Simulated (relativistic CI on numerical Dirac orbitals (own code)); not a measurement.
## Energy levels of Rg XXIII

Computed by Dirac-Coulomb-Breit CI, separate exchange-only KLI orbitals for each configuration, QED by a radiative potential, unscaled Slater integrals (own radial code, finite nucleus).

CI space (outside the closed core [Xe] 4f14 5d10): 5f8.6s2.6p, 5f10.6s, 5f8.6s2.7s, 5f8.6s2.8s. The list is cut by size and lacks configurations that can hold low levels.

| No. | Configuration | Term | J | E (cm⁻¹) | % | Next component (%) | Lifetime (s) |
| --- | --- | --- | --- | --- | --- | --- | --- |
| 41 | 5f8(5D).6p | 6D° | 3/2 | 87741.7 | 17 | 13 6P° | 3.37e-04 |
| 42 | 5f8(7F).6p | 8G° | 5/2 | 89890.9 | 20 | 17 6F° | 2.59e-04 |
| 43 | 5f8(3K).6p | 4I° | 13/2 | 91126.5 | 19 | 19 2I° | 8.12e-03 |
| 44 | 5f8(5G).6p | 4F° | 3/2 | 91405.6 | 29 | 15 6G° | 4.52e-04 |
| 45 | 5f8.6s2.6p | 4K° | 11/2 | 91840.7 | 13 | 12 4G° | 2.00e-04 |
| 46 | 5f8(3H).6p | 4I° | 9/2 | 94702.4 | 26 | 22 2H° | 4.41e-03 |
| 47 | 5f8.6s2.6p | 4I° | 13/2 | 94924.9 | 12 | 12 4L° | 3.55e-04 |
| 48 | 5f8(3G).6p | 4F° | 9/2 | 97630.5 | 19 | 14 4G° | 3.51e-04 |
| 49 | 5f8.6s2.6p | 4H° | 11/2 | 98057.5 | 15 | 15 4G° | 1.19e-03 |
| 50 | 5f8(1S).6p | 2P° | 1/2 | 98952.5 | 26 | 21 8G° | 1.71e-04 |
| 51 | 5f8(5G).6p | 4H° | 13/2 | 100512.8 | 19 | 13 6G° | 7.84e-04 |
| 52 | 5f8.6s2.6p | 4L° | 17/2 | 101088.5 | 20 | 18 4K° | 9.34e-03 |
| 53 | 5f8(5F).6p | 6G° | 3/2 | 101155.9 | 19 | 18 4F° | 2.61e-04 |
| 54 | 5f8(3K).6p | 4I° | 15/2 | 101517.3 | 23 | 19 4K° | 8.88e-03 |
| 55 | 5f8(5P).6p | 4P° | 5/2 | 102824.0 | 16 | 13 4D° | 5.12e-04 |
| 56 | 5f8(5D).6p | 4D° | 7/2 | 103689.8 | 20 | 16 4F° | 5.88e-04 |
| 57 | 5f8(5H).6p | 4I° | 15/2 | 104088.2 | 22 | 14 6M° | 5.48e-04 |
| 58 | 5f8(3H).6p | 4H° | 9/2 | 104393.2 | 12 | 11 6F° | 1.85e-04 |
| 59 | 5f8(5G).6p | 4G° | 11/2 | 104661.5 | 16 | 11 4K° | 6.45e-04 |
| 60 | 5f8(3H).6p | 2G° | 7/2 | 104900.4 | 22 | 18 4H° | 1.11e-03 |
| 61 | 5f8(3P).6p | 2D° | 5/2 | 105822.2 | 22 | 21 4D° | 3.57e-04 |
| 62 | 5f8(3P).6p | 4D° | 1/2 | 106390.1 | 45 | 22 6F° | 3.11e-04 |
| 63 | 5f8.6s2.6p | 4K° | 17/2 | 108065.6 | 18 | 17 6L° | 6.87e-04 |
| 64 | 5f8(5L).6p | 4M° | 19/2 | 109102.3 | 19 | 15 2N° | 6.93e-04 |
| 65 | 5f8(3D).6p | 4F° | 3/2 | 110506.1 | 22 | 16 4D° | 3.17e-04 |
| 66 | 5f8(3G).6p | 4F° | 9/2 | 111291.9 | 16 | 16 4G° | 3.03e-04 |
| 67 | 5f8.6s2.6p | 2G° | 7/2 | 111861.1 | 12 | 12 4F° | 2.55e-04 |
| 68 | 5f8(5L).6p | 4M° | 21/2 | 112773.9 | 20 | 20 4Q° | 5.31e-04 |
| 69 | 5f8.6s2.6p | 4I° | 13/2 | 112837.7 | 14 | 10 2I° | 1.93e-04 |
| 70 | 5f8(3H).6p | 4G° | 11/2 | 113162.8 | 18 | 15 2H° | 1.46e-04 |
| 71 | 5f8(5I).6p | 6K° | 9/2 | 113710.3 | 19 | 15 4I° | 2.37e-04 |
| 72 | 5f8(5H).6p | 4I° | 15/2 | 115448.5 | 20 | 17 4K° | 1.77e-03 |
| 73 | 5f8(3I).6p | 4H° | 13/2 | 115690.3 | 16 | 14 4I° | 1.03e-03 |
| 74 | 5f8(3F).6p | 4G° | 7/2 | 116551.0 | 20 | 16 2G° | 5.75e-04 |
| 75 | 5f8(1S).6p | 2P° | 1/2 | 117132.1 | 30 | 25 4D° | 5.12e-04 |
| 76 | 5f8.6s2.6p | 4D° | 5/2 | 117703.1 | 13 | 13 6D° | 1.43e-04 |
| 77 | 5f8(5I).6p | 6K° | 11/2 | 118654.5 | 12 | 12 2H° | 4.15e-04 |
| 78 | 5f8(5H).6p | 4H° | 13/2 | 118707.9 | 19 | 12 2I° | 2.78e-03 |
| 79 | 5f8(3D).6p | 4F° | 3/2 | 119690.1 | 57 | 19 2D° | 1.85e-03 |
| 80 | 5f8(5H).6p | 6I° | 7/2 | 119801.9 | 26 | 16 4H° | 2.92e-04 |
| 81 | 5f8(3H).6p | 4I° | 9/2 | 119967.6 | 15 | 15 4H° | 2.90e-04 |
| 82 | 5f8(5G).6p | 6G° | 7/2 | 120565.6 | 13 | 12 4H° | 2.16e-04 |
| 83 | 5f8.6s2.6p | 4H° | 11/2 | 121169.6 | 11 | 10 2H° | 2.15e-04 |
| 84 | 5f8.6s2.6p | 4K° | 15/2 | 121191.6 | 14 | 13 4I° | 5.45e-04 |
| 85 | 5f8(1F).6p | 2D° | 5/2 | 122391.7 | 17 | 17 4F° | 3.95e-04 |
| 86 | 5f8(3O).6p | 4O° | 23/2 | 122815.1 | 27 | 22 2O° | 2.63e-03 |
| 87 | 5f8(5P).6p | 6D° | 1/2 | 123320.4 | 40 | 21 6F° | 2.81e-04 |
| 88 | 5f8(5K).6p | 6I° | 17/2 | 124148.8 | 14 | 14 2M° | 3.71e-04 |
| 89 | 5f8(3I).6p | 4H° | 13/2 | 124580.1 | 18 | 12 2I° | 2.26e-04 |
| 90 | 5f8(3F).6p | 4G° | 5/2 | 125309.0 | 12 | 12 4F° | 2.91e-04 |
| 91 | 5f8(5K).6p | 4L° | 19/2 | 125866.8 | 23 | 17 4N° | 2.22e-04 |
| 92 | 5f8.6s2.6p | 4H° | 11/2 | 125936.0 | 15 | 14 4G° | 3.07e-04 |
| 93 | 5f8(3O).6p | 2Q° | 25/2 | 125961.4 | 39 | 22 2R° | 2.91e+00 |
| 94 | 5f8(3K).6p | 4L° | 13/2 | 126274.2 | 13 | 12 4H° | 2.91e-04 |
| 95 | 5f8(3F).6p | 4G° | 5/2 | 126892.4 | 23 | 14 6H° | 2.48e-04 |
| 96 | 5f8(3H).6p | 4I° | 9/2 | 126978.3 | 15 | 12 4H° | 1.61e-04 |
| 97 | 5f8(5D).6p | 6F° | 3/2 | 128014.1 | 24 | 13 6P° | 2.60e-04 |
| 98 | 5f8(3G).6p | 4G° | 7/2 | 128719.6 | 18 | 18 4H° | 5.60e-04 |
| 99 | 5f8.6s2.6p | 2N° | 19/2 | 129533.5 | 19 | 19 4L° | 4.28e-04 |
| 100 | 5f8(5I).6p | 4K° | 17/2 | 129742.0 | 22 | 16 6K° | 2.40e-04 |
| 101 | 5f8(3F).6p | 4G° | 5/2 | 130027.3 | 19 | 15 4F° | 3.83e-04 |
| 102 | 5f8.6s2.6p | 4I° | 11/2 | 130074.3 | 13 | 13 4K° | 3.98e-04 |
| 103 | 5f8(1G).6p | 2H° | 9/2 | 130260.1 | 20 | 20 4I° | 5.73e-04 |
| 104 | 5f8(5I).6p | 4H° | 7/2 | 130914.1 | 17 | 10 4D° | 1.35e-04 |
| 105 | 5f8(3K).6p | 4I° | 15/2 | 130928.9 | 19 | 19 2K° | 2.31e-04 |
| 106 | 5f8(3H).6p | 4I° | 11/2 | 132682.9 | 15 | 15 4K° | 3.23e-04 |
| 107 | 5f8(3D).6p | 4D° | 1/2 | 132914.9 | 37 | 34 2P° | 7.99e-04 |
| 108 | 5f8(1L).6p | 2M° | 17/2 | 132959.3 | 19 | 17 2L° | 4.78e-04 |
| 109 | 5f8(3N).6p | 4M° | 21/2 | 133092.5 | 26 | 25 4N° | 5.36e-04 |
| 110 | 5f8(3P).6p | 4D° | 3/2 | 133108.0 | 20 | 15 4F° | 2.06e-04 |

Energies count from the lowest computed level; ° marks odd parity; lifetimes are radiative, by E1, M1, E2, M2 decay to levels of this space only. Percentages are summed over parent terms; the parents shown are those of the largest component, closed shells are left out there.

The mean weight of the leading LS term, summed over parents, in these 70 levels is 20 %, and that of the leading jj configuration (from the same eigenvectors) 73 %, so jj coupling describes them better and the LS labels are nominal.

At this charge energies of transitions that change n are usually good to better than 1 %, and those within a shell (Δn = 0) to a few per cent. Terms inside the open d or f shell come out 10 to 20 % too wide with unscaled integrals.

LS names give the leading component of a level, which can be under half, so a name can repeat, a term be missing and a line seem to break the LS rules.

The calculation behind this took 3.1 s (wall time) on one thread (processor not recorded).
